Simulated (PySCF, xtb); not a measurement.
B(CCH)(Me)(OMe) (C4H7BO), SMILES O(B(C)C#C)C.

xtb 6.7.1 with GFN2-xTB at its own geometry gives an orbital gap of 4.79 eV and a dipole moment of 1.68 D.

Geometry: PBE0-D3(BJ)/def2-SVP. The structure was generated by enumeration, and PubChem lists no compound with its InChIKey, so it may never have been made. The values are those of a single conformer.

Q: What does PBE0/def2-TZVP in PySCF give? (The exact figures need the calculation; the answer reports its results.)

A: gap 7.12 eV (levels -7.84 and -0.72 eV), dipole 1.42 D.
